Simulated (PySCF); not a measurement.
Constitutional and geometric isomers with formula C2H4N2. Isolated molecules, 0 K electronic values unless said otherwise. One relaxed conformer stands for each flexible species; it need not be the lowest. Strings in code marks are SMILES.

Computed with r2SCAN-D4/def2-TZVP run with PySCF. All candidates: neutral, multiplicity 1. Excitations are Tamm–Dancoff values on a coarser integration grid. The basis has no diffuse functions, so Rydberg states are missing or too high.

```yaml
HOMO–LUMO gap: 3.58 eV
T1 excitation (TDA): 3.07 eV
S1 excitation (TDA): 3.67 eV
```

### Question
Name which member has these values.
A) `N=C=CN`
B) `[H]/N=C/C=N/[H]` (N–C–C–N torsion 180°)
C) `CNC#N`
D) `[H]/N=C/N=C` (C–N–C–N torsion 52°)

### Answer
A, `N=C=CN`. The others give `[H]/N=C/N=C` (C–N–C–N torsion 52°): 4.44 eV, 3.84 eV, 4.70 eV; `[H]/N=C/C=N/[H]` (N–C–C–N torsion 180°): 4.03 eV, 3.51 eV, 4.25 eV; `CNC#N`: 6.38 eV, 5.86 eV, 6.36 eV
